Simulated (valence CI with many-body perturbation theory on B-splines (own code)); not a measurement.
## Which ion has this spectrum?

A relativistic CI+MBPT calculation for an atom or ion with 15 electrons gives these levels (eV):

| J | Parity | E | g |
| --- | --- | --- | --- |
| 3/2 | odd | 0.0 | 1.32 |
| 3/2 | even | 287.5 | 0.77 |
| 5/2 | even | 486.2 | 1.18 |
| 3/2 | odd | 810.9 | 1.45 |
| 5/2 | odd | 824.8 | 1.18 |
| 1/2 | odd | 844.3 | 0.64 |
| 5/2 | even | 1043.7 | 1.44 |
| 3/2 | even | 1076.2 | 1.13 |
| 1/2 | even | 1082.3 | 1.92 |
| 5/2 | even | 1094.0 | 0.95 |
| 1/2 | even | 1098.9 | 0.27 |
| 3/2 | even | 1100.3 | 0.91 |
| 7/2 | even | 1108.9 | 1.00 |
| 5/2 | even | 1147.8 | 1.14 |

The energies are calculated, and their last digits are not significant.

Which is it?
A. Ra73+
B. Pa76+
C. Th75+
D. At70+

A. Ra73+, ground level (3s^2 3p1/2^2 3p3/2) J=3/2.

The calculation behind this took 5.6 min of wall time on one thread of AMD EPYC 7R43 (Zen 3). The host was shared with other jobs.
